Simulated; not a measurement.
Values are calculated unless marked as measured or tabulated.
Valence configurations of Rn II. Code: a radial shooting solver on a logarithmic mesh with Libxc functionals. Model: scalar-relativistic Kohn-Sham, PBE, spin-polarised, spherical densities, finite nucleus; open shells are filled with parallel spins first (spin-orbit coupling, left out, can overturn this in heavy ions); Fermi nuclear charge, rms radius 5.6915 fm. Energies are relative to [Hg] 6p5; eigenvalues in eV for spin up.

valence                     E (eV)  moment (Bohr magnetons)    e(4f)    e(5d)    e(6p)    e(6s)
[Hg] 6p5                     0.000                        1  -226.14  -55.693  -16.257  -31.021
[Xe] 4f14 5d10 6s1.5 6p5.5   7.436                        1  -227.04  -56.535  -16.596  -31.563
[Xe] 4f14 5d10 6s1 6p6      14.906                        1  -227.93  -57.369  -16.931  -32.098
[Xe] 4f14 5d9.5 6s2 6p5.5   20.355                        1  -229.71  -58.360  -16.773  -32.038
[Xe] 4f14 5d9.5 6s1.5 6p6   27.977                        1  -230.60  -59.185  -17.104  -32.566
[Xe] 4f14 5d9 6s2 6p6       41.462                        1  -233.29  -61.010  -17.277  -33.034

NIST lists [Hg] 6p5 as the ground configuration; this level of theory agrees among the configurations tried. The energies are those of spherical high-spin densities, not of single terms.

Cost: 6 timed runs behind this took 0.22 to 0.37 s of wall time each (median 0.28 s), on one thread (processor not recorded).
